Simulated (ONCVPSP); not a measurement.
# BLYP ONCV dataset for Sb, scalar-relativistic all-electron reference.

| Item | Value |
| --- | --- |
| Element | Sb |
| Generator | ONCVPSP 4.0.1 |
| Type | optimised norm-conserving Vanderbilt (ONCV) |
| Functional | BLYP |
| Relativity | scalar-relativistic |
| Frozen core | [Kr] 4d10 |
| Valence charge | 5 |
| Reference configuration | 5s2 5p3 |
| Partial waves | 5s: rc 2.05 bohr, ncon 4, nbas 8, qcut 3.2 1/bohr, 2 projectors, debl 0.7 Ha; 5p: rc 1.90 bohr, ncon 4, nbas 7, qcut 4.5 1/bohr, local; d scattering state at 0.03 Ha: rc 1.90 bohr, ncon 4, nbas 8, qcut 5.4 1/bohr, 2 projectors, debl 0.5 Ha |
| Local potential | the p channel |
| Core correction | Teter function, fcfact 4.25, rcfact 1.5 |

**Question.** Does this generation succeed?

**Answer.** No. ONCVPSP 4.0.1 stopped with "optimize: ERROR ps0norm > uunorm, code will stop": the continuity conditions at rc already need more norm inside rc than the all-electron wave has, so norm conservation cannot be met. It happened in the d channel.

Timing: the ONCVPSP run behind this lasted 1.4 s of wall time on one thread (processor not recorded).
